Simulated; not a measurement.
Two isomers of CH6BFGe: A = `FB[CH2][GeH3]`, B = `[BH2][GeH]([CH3])[F]`.

Computed with an electronic-structure code on PBE0-D4/def2-TZVP structures; ΔE is electronic, products minus reactants. CCSD(T)/CBS is the MP2 limit (def2-TZVPP, def2-QZVPP) plus CCSD(T) − MP2 in def2-TZVPP, frozen cores. Functionals use def2-TZVPP. B3LYP here is the variant with VWN-RPA as its local correlation; programs differ in this. For Ge outer-core shells are correlated without core-valence functions, which leaves a few kJ/mol of doubt a bond. Scalar relativity is left out up to krypton. One conformer a species, not always the lowest.

Task: Which is lower in electronic energy at CCSD(T)/CBS, and by how much? (Best estimate.)

Result: the program gave: A, by 28.0 kcal/mol.

Task: Give E(B) − E(A) in kcal/mol with B3LYP, HF/def2-TZVPP, CCSD/def2-TZVPP, CCSD(T)/def2-TZVPP, ωB97M-V, r2SCAN-D4, MP2/def2-TZVPP. (Best estimate.)

Result: Computed: B3LYP 28.2, HF/def2-TZVPP 26.7, CCSD/def2-TZVPP 28.2, CCSD(T)/def2-TZVPP 28.6, ωB97M-V 29.4, r2SCAN-D4 29.3, MP2/def2-TZVPP 29.2. None reverses the order clearly.

Largest T1 diagnostic: 0.012.

In def2-TZVPP, CCSD(T) changes the Hartree–Fock value by +1.8 kcal/mol (the triples alone add +0.4 kcal/mol) and MP2 changes it by +2.5 kcal/mol.

Wall times of runs on species here (10 atoms): PBE0-D4/def2-TZVPP single point (2 runs), 2.9 to 3.7 s each; B97M-V/def2-TZVPP single point, 8.5 s; PBE0-D4/def2-TZVP relaxation (2 runs), 27 to 51 s each; PBE0-D4/def2-TZVP vibrational analysis, 2.4 min. They ran on 4 threads of Arm Neoverse V1 or virtual AMD Turin. The hosts were shared with other jobs. The program was a development build.
